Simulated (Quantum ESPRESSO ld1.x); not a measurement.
Species: No4+. Configuration: [Xe] 4f14 5d10 5f12 6s1.5 6p6 7s0.5 (fractional occupations, a model configuration). All-electron calculation, Dirac Kohn-Sham, relativistic LDA (MacDonald-Vosko exchange, VWN5 correlation), spin-unpolarised, spherical densities, point nucleus; open shells fill j = l - 1/2 first. Program: ld1.x of Quantum ESPRESSO 7.5.

Normalised radial functions P(r) = r R(r) (large component), r in bohr:

```
   r/bohr * 5f5/2, o 5f7/2 (the largest magnitude, 1.11, reaches the edge; | marks zero, & curves that meet)
 0.002304                             &
 0.003123                             &
 0.004266                             &
 0.005782                             &
 0.007899                             &
  0.01071                             &
  0.01463                             &
  0.01982                             &
  0.02708                             &
   0.0367                             |&
  0.05014                             |&
  0.06795                             |  &
  0.09283                             |     &
   0.1258                             |         o*
   0.1719                             |             &
   0.2329                             |            &
   0.3182                             |    &
   0.4313                   *o        |
   0.5892      *o                     |
   0.7985  &                          |
    1.091       &                     |
    1.478               o*            |
     2.02                      o*     |
    2.737                           & |
     3.74                             &
    5.068                             &
    6.924                             &
```

5f5/2: eigenvalue -58.600 eV, 1 radial node at r = 0.354 bohr, <r> = 0.956 bohr, 90 % of the charge inside 1.49 bohr. 5f7/2: eigenvalue -55.975 eV, 1 radial node at r = 0.359 bohr, <r> = 0.981 bohr, 90 % of the charge inside 1.53 bohr.

Timing: the run behind this took 1.8 s on one thread (processor not recorded).
